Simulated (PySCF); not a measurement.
C8H11PS.
Atom-mapped SMILES: `[CH2:1]=[CH:2][C:3]1=[C:4]([CH3:5])[P@:6]([CH3:7])(=[S:8])[CH:9]=[CH:10]1`

Cartesian coordinates in Å at the GFN2-xTB level; atoms count from 1:
```xyz
21
C8H11PS angstrom
C      3.157   -1.228    0.091
C      2.285   -0.226    0.047
C      0.855   -0.329    0.259
C     -0.005    0.710    0.102
C      0.280    2.123   -0.263
P     -1.695    0.173    0.516
C     -2.641    0.158   -1.061
S     -2.572    1.102    1.978
C     -1.129   -1.522    0.806
C      0.199   -1.574    0.663
H      4.206   -1.060   -0.081
H      2.871   -2.246    0.293
H      2.641    0.772   -0.174
H      0.512    2.213   -1.325
H      1.124    2.517    0.302
H     -0.596    2.735   -0.045
H     -2.090   -0.369   -1.837
H     -2.823    1.192   -1.356
H     -3.598   -0.329   -0.875
H     -1.767   -2.327    1.127
H      0.779   -2.467    0.833
```

NICS = −σ at a ghost point: NICS(0) at the centroid of the ring atoms, NICS(1) 1 Å to either side along the normal of their mean plane, zz for the tensor component along that normal. Level: GIAO PBE0/pcSseg-1 (PySCF, non-relativistic, gas phase) on the GFN2-xTB geometry, one conformer.

Ring bond lengths (Å), with Mayer bond orders in brackets: C3–C4 1.357 (1.65), C4–P6 1.821 (0.83), P6–C9 1.810 (0.87), C9–C10 1.337 (1.81), C10–C3 1.464 (1.07).

**Question.** What do the NICS probes read (ppm)?

**Answer.** 
```tsv
ring	type	NICS(0)	NICS(1), two faces	NICS(1)zz, two faces	rms pucker (Å)	centre to ring atoms, mean (Å)
C3–C4–P6–C9–C10	5-membered ring with P; formal bonds 2 double, 3 single	-0.5	-3.2 / -3.2	-0.6 / -0.6	0.02	1.32
```

**Question.** What do they say, and how far can they be read as aromaticity?

**Answer.** 
- C3–C4–P6–C9–C10: mean NICS(1)zz -0.6 ppm, near zero. P6 has four or more neighbours, and the NICS criterion for π rings isn't applied.

**Question.** Give the inner angles of the rings and the Hirshfeld charges of the ring atoms.

**Answer.** 
- C3–C4–P6–C9–C10: C3 113.5° (-0.006 e), C4 109.6° (-0.035 e), P6 91.3° (+0.333 e), C9 109.3° (-0.101 e), C10 116.2° (-0.032 e); sum 539.9° against 540° for a flat convex ring.

The PBE0/pcSseg-1 NMR shielding run behind this (21 atoms in its input) took 78 s on one thread of Arm Neoverse V1, with a peak memory of 1.1 GiB. The machine was shared with other jobs, which can slow a run.
